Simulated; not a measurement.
Results of a calculation; reference values are marked as such.
Species: I4+. Configuration: [Kr] 4d10 5s2 5p1.

Code: a radial shooting solver on a logarithmic mesh with Libxc functionals. Model: scalar-relativistic Kohn-Sham, exchange-only LDA, spin-unpolarised, spherical densities, point nucleus.

Energy parts (hartree):
total: -7102.01099
kinetic: 7456.98390
electron-nucleus: -17118.03946
Hartree: 2727.86274
exchange: -168.81816

Orbitals (lengths in bohr, moments of r in powers of bohr):
orbital  occ.  eigenvalue (hartree)     <r^2>
1s          2             -1212.416  0.001006
2s          2             -188.7051   0.01622
2p          6             -169.6276   0.01283
3s          2             -39.34277    0.1131
3p          6             -33.16004    0.1133
3d         10             -23.87337   0.09872
4s          2              -8.20851    0.6181
4p          6              -6.26521    0.7132
4d         10              -3.42689    0.9761
5s          2              -2.07571     3.574
5p          1              -1.60591     4.650
6s          0              -0.87425     14.70
4f          0              -0.82011     4.959

The highest occupied level is 5p at -43.699 eV. For comparison, the ionisation energy in NIST's Atomic Spectra Database is 51.52 eV (measured). In exact Kohn-Sham theory the highest level is minus the ionisation energy, but local and semilocal functionals leave it too shallow, through self-interaction and a potential that decays too fast; potentials with the right tail come closer.

Beside tabulated values, note that spin-unpolarised runs miss the spin-polarisation part of the exchange energy of open shells.

Time and hardware: the calculation behind this took 0.16 s on one thread (processor not recorded).
